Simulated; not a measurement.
The numbers below are computed, except where a source is named.
Mean orbital radii <r> (bohr) of neutral americium, [Rn] 5f7 7s2, at several levels of relativity; Dirac values are averaged over j with weights 2j + 1. Spin-unpolarised spherical Kohn-Sham, PBE, point nucleus unless stated (finite: rms radius 5.9048 fm), a radial shooting solver on a logarithmic mesh with Libxc functionals. A level marked "c x" has the speed of light scaled by that factor and shares open shells by 2j + 1; other Dirac levels either fill j = l - 1/2 first or share by 2j + 1.

| shell | non-rel. | scalar-rel., finite nucleus | Dirac, 2j+1 shares | Dirac, low j first | change of magnitude, last against first (%) |
|---|---|---|---|---|---|
| 3d | 0.1354 | 0.1329 | 0.1329 | 0.1329 | -1.89 |
| 4s | 0.3505 | 0.3041 | 0.3036 | 0.3036 | -13.39 |
| 4p | 0.3494 | 0.3288 | 0.3263 | 0.3263 | -6.59 |
| 4d | 0.3443 | 0.3405 | 0.3407 | 0.3407 | -1.03 |
| 4f | 0.3286 | 0.3338 | 0.3344 | 0.3344 | +1.76 |
| 5s | 0.7178 | 0.6264 | 0.6265 | 0.6266 | -12.70 |
| 5p | 0.7464 | 0.7065 | 0.7026 | 0.7028 | -5.84 |
| 5d | 0.8247 | 0.8242 | 0.8259 | 0.8265 | +0.22 |
| 6s | 1.632 | 1.387 | 1.388 | 1.390 | -14.79 |
| 6p | 1.850 | 1.745 | 1.736 | 1.740 | -5.97 |
| 5f | 1.204 | 1.365 | 1.378 | 1.395 | +15.82 |
| 7s | 4.793 | 4.085 | 4.077 | 4.089 | -14.70 |

Time and hardware: 4 timed runs behind this took 0.18 to 0.35 s of wall time each, on one thread (processor not recorded).
